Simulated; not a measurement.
A barrier at the coupled-cluster level

Start structure (CH5NOSi, singlet), relaxed at PBE0-D4/def2-TZVP:

H1  (-0.711, -0.154, -2.369)
N2  (-0.289, -0.388, -1.483)
C3  (-0.406, 0.478, -0.449)
Si4  (0.402, 0.023, 1.235)
O5  (-1.002, 1.535, -0.539)
H6  (0.206, -1.256, -1.390)
H7  (1.386, 1.081, 1.561)
H8  (-0.674, -0.019, 2.253)
H9  (1.089, -1.299, 1.180)
(Å)

The step: CH₅NOSi ([NH2][C]([O])[SiH3]) → CH₅NOSi ([NH][C]([OH])[SiH3]); bonds formed: H1–O5; bonds broken: H1–N2. Computed with an electronic-structure code (basis: def2-TZVPP and def2-QZVPP); correlated methods freeze the cores. Extrapolation: Hartree–Fock as exp(−7.88 √X), correlation as X^−2.97. Energies below are by CCSD(T) at an estimated basis limit (MP2 extrapolated from triple and quadruple zeta, plus CCSD(T) − MP2 in triple zeta).

Problem. What are the electronic barrier and the energy of the step, from the start structure to the end structure? (To be estimated.)

Solution. By the calculation: Barrier 43.20 kcal/mol; step energy 9.06 kcal/mol (uphill); reverse barrier, their difference, 34.14 kcal/mol. Barrier and step energy count from the start structure, the reverse barrier from the end structure.

The saddle point: One imaginary mode of 1911i cm⁻¹.
| pair | start (Å) | saddle (Å) | end (Å) |
| --- | --- | --- | --- |
| H1–O5 | 2.51 | 1.32 | 0.97 |
| H1–N2 | 1.01 | 1.32 | 2.25 |

Zero-point energy (harmonic, PBE0-D4): ZPE is 38.05 kcal/mol at the start and 34.98 kcal/mol at the saddle, so the barrier goes from 43.20 to 40.12 kcal/mol.

First-order rate constant out of the start structure at 898 K by transition-state theory, with harmonic vibrational free energies alone and no tunnelling: ΔA‡ = 41.47 kcal/mol, so k = (kB T/h) exp(−ΔA‡/kB T) ≈ 10^3 s⁻¹ (an order of magnitude at best: rotation, the number of equivalent paths and anharmonicity are left out).

The T1 diagnostic stays at or below 0.020.

Labels in which every atom is bracketed show which atoms are joined, not bond orders.

For scale, one of the runs: CCSD(T)/def2-TZVPP, 205 basis functions, launched by `dft run in.yaml --threads 4 --pin off --events-out ev --progress --plain --max-ram 9574MiB`. Hardware: 4 CPU threads of an Arm Neoverse V2, shared host. Wall time 38 s; peak host memory 2.7 GiB.
